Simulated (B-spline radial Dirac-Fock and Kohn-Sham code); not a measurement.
**Two-hole binding energies of Ra²¹⁺**

System: Ra²¹⁺, configuration [Kr] 4d10 4f14 5s2 5p5.

Input file task.json (cfg lists n, l and occupation; rrms is the nuclear radius in fm):

```json
{"items": [{
  "Z": 88,
  "q": 21,
  "cfg": [[1, 0, 2], [2, 0, 2], [2, 1, 6], [3, 0, 2], [3, 1, 6], [3, 2, 10], [4, 0, 2], [4, 1, 6], [4, 2, 10], [4, 3, 14], [5, 0, 2], [5, 1, 5]],
  "A": 226,
  "rrms": 5.7211,
  "do": ["binding", "quiet", "double"]
}]}
```

Command: `python xray_run.py task.json out`

Model: Dirac-Fock ΔSCF + Breit + QED. Program: a radial B-spline solver. U is the two-hole binding energy less the two single-hole energies, the effective repulsion of the holes after relaxation. Each two-hole energy is an average over J within one jj subconfiguration.

| holes | E(a) (eV) | E(b) (eV) | E(ab) (eV) | U (eV) |
| --- | --- | --- | --- | --- |
| 1s⁻² | 104418.5 | 104418.5 | 210723.5 | 1886.5 |
| 1s⁻¹ 2p3/2⁻¹ | 104418.5 | 15950.1 | 120813.1 | 444.5 |
| 1s⁻¹ 3p1/2⁻¹ | 104418.5 | 4984.9 | 109596.7 | 193.3 |
| 1s⁻¹ 3p3/2⁻¹ | 104418.5 | 4285.1 | 108861.8 | 158.2 |
| 2s⁻¹ 2p3/2⁻¹ | 19744.1 | 15950.1 | 35970.5 | 276.2 |
| 2p3/2⁻² | 15950.1 | 15950.1 | 32215.0 | 314.8 |
| 2s⁻¹ 3d3/2⁻¹ | 19744.1 | 3745.7 | 23639.1 | 149.3 |
| 2p3/2⁻¹ 3d3/2⁻¹ | 15950.1 | 3745.7 | 19847.0 | 151.2 |
| 3p3/2⁻² | 4285.1 | 4285.1 | 8669.5 | 99.4 |
| 3d3/2⁻² | 3745.7 | 3745.7 | 7607.6 | 116.3 |
| 4d3/2⁻¹ 4d5/2⁻¹ | 1118.3 | 1084.4 | 2255.2 | 52.5 |
| 4d5/2⁻² | 1084.4 | 1084.4 | ? | ? |
| 4f5/2⁻² | 764.6 | 764.6 | 1582.0 | 52.9 |
| 4f7/2⁻² | 756.4 | 756.4 | 1565.4 | 52.7 |

Task: Give the missing two-hole energy and U.

Result: E(ab) = 2220.5 eV and U = 51.6 eV.

Values without a named source are computed, but for edge energies of neutral atoms, which are taken from tables.
